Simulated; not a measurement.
Reaction (redistribution): `[CH3][Ga]([F])[SiH3]` + `CBBO` → `C[BH][Ga]([CH3])[F]` + `OB[SiH3]`

Calculated with an electronic-structure code (gas phase, PBE0-D4/def2-TZVP geometries, no zero-point term in ΔE). CCSD(T)/CBS is the MP2 limit (def2-TZVPP, def2-QZVPP) plus CCSD(T) − MP2 in def2-TZVPP, frozen cores. Functionals use def2-TZVPP. B3LYP here is the variant with VWN-RPA as its local correlation; programs differ in this. For Ga outer-core shells are correlated without core-valence functions, which leaves a few kJ/mol of doubt a bond. Scalar relativity is left out up to krypton. One conformer a species, not always the lowest.

```json
{"level": "B3LYP", "ΔE (eV)": "0.31"}
{"level": "MP2/def2-TZVPP", "ΔE (eV)": "0.25"}
```

(1) What does CCSD(T)/CBS give? (Estimate.)

Largest T1 diagnostic among the species: 0.014.

## Answers

(1) Computed: +0.26 eV. The listed levels differ from it by 0.05, -0.01 eV.

In def2-TZVPP, CCSD(T) changes the Hartree–Fock value by −0.05 eV (the triples alone add −0.01 eV) and MP2 changes it by −0.05 eV.

CCSD(T)/CBS has its own doubt, a few kJ/mol and more with outer-core shells, so smaller differences from it don't rank the levels.

Wall times of runs on species here (8 to 12 atoms): PBE0-D4/def2-TZVPP single point (4 runs), 1.9 to 4.1 s each; CCSD(T)/def2-TZVPP single point (4 runs), 23 s to 6.2 min each. They ran on 2 to 4 threads of Arm Neoverse V1 or Arm Neoverse V2 (where recorded). Some hosts were shared, so the times are rough. The program was a development build.
